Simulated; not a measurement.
Calculated with an electronic-structure code (gas phase, PBE0-D4/def2-TZVP geometries, no zero-point term in ΔE). CBS: MP2 limit from def2 TZ/QZ plus the TZ coupled-cluster correction, frozen cores. DFT in def2-TZVPP. For Br outer-core shells are correlated without core-valence functions, which leaves a few kJ/mol of doubt a bond. Scalar relativity is left out up to krypton. One conformer a species, not always the lowest.

Consider the ligand exchange at the Si–C bond: `F/C(Br)=C\[SiH3]` + `N[SiH2]S` → `N[SiH2]S[SiH3]` + `C=C(F)Br`.

(1) Is it downhill or uphill in electronic energy at CCSD(T)/CBS, and by how much? (Estimate.)

(2) What do these levels give: PBE-D4, HF/def2-TZVPP, SCS-MP2/def2-TZVPP, MP2/def2-QZVPP, SCS-MP2/def2-QZVPP, HF/CBS(def2)? (An estimate is asked.)

Largest T1 diagnostic among the species: 0.011.

## Answers

(1) Computed: Downhill: ΔE = -57.1 kJ/mol.

(2) The calculation gave: PBE-D4 -57.0, HF/def2-TZVPP -55.8, SCS-MP2/def2-TZVPP -54.6, MP2/def2-QZVPP -58.3, SCS-MP2/def2-QZVPP -56.3, HF/CBS(def2) -55.7 kJ/mol.

The D4 term adds −3.1 kJ/mol with B3LYP and −1.6 kJ/mol with PBE0; it sums over pairs of atoms, weighted by their polarisabilities, and B3LYP, whose exchange is more repulsive, gets the larger term.

B3LYP here is the variant with VWN-RPA as its local correlation; programs differ in this.

Wall times of runs on species here (6 to 11 atoms): PBE-D4/def2-TZVPP single point (4 runs), 1.7 to 3.5 s each; PBE0-D4/def2-TZVP vibrational analysis (2 runs), 75 s to 2.6 min each. They ran on 2 to 4 threads of Arm Neoverse V1 or Intel Xeon Platinum 8488C (where recorded). Some hosts were shared, so the times are rough. The program was a development build.
